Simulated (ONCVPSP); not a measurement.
# Building the ONCV potential for Pd (Z = 46) (PBE, scalar-relativistic).

Pd (Z = 46), optimised norm-conserving Vanderbilt (ONCV), made with ONCVPSP 4.0.1 (PBE, scalar-relativistic). Core [Ar] 3d10, reference 4s2 4p6 4d9 (charge +1). Waves: 4s: rc 1.35 bohr, ncon 4, nbas 7, qcut 9.8 1/bohr, 3 projectors, debl 3.8 Ha; 4p: rc 1.05 bohr, ncon 4, nbas 7, qcut 8.2 1/bohr, 1 projector; 4d: rc 0.40 bohr, ncon 3, nbas 7, qcut 21.2 1/bohr, 3 projectors, debl 2.7 Ha; f scattering state at 0.1 Ha: rc 1.05 bohr, ncon 3, nbas 6, qcut 11.1 1/bohr, 2 projectors, debl 3 Ha. Local part: polynomial inside 0.30 bohr (lpopt 1, dvloc0 0 Ha). Core correction: Teter function, fcfact 2.75, rcfact 1.25.

All-electron outer shells of the reference configuration (PBE, scalar-relativistic, ld1.x):

| shell | level (eV) | outermost node (bohr) | outermost maximum (bohr) |
| --- | --- | --- | --- |
| 4s | -96.68 | 0.45 | 0.85 |
| 4p | -62.47 | 0.46 | 0.91 |
| 4d | -14.61 | 0.45 | 1.09 |

Q: Is a potential produced?

A: No. ONCVPSP 4.0.1 stopped with "oncvpsp: lschvkbb ERROR 3 2 100": the bound-state solver with the separable projectors failed. The 4d radius of 0.40 bohr lies inside the outermost node of the all-electron wave at 0.45 bohr.

The ONCVPSP run behind this lasted 4.3 s of wall time on one thread (processor not recorded).
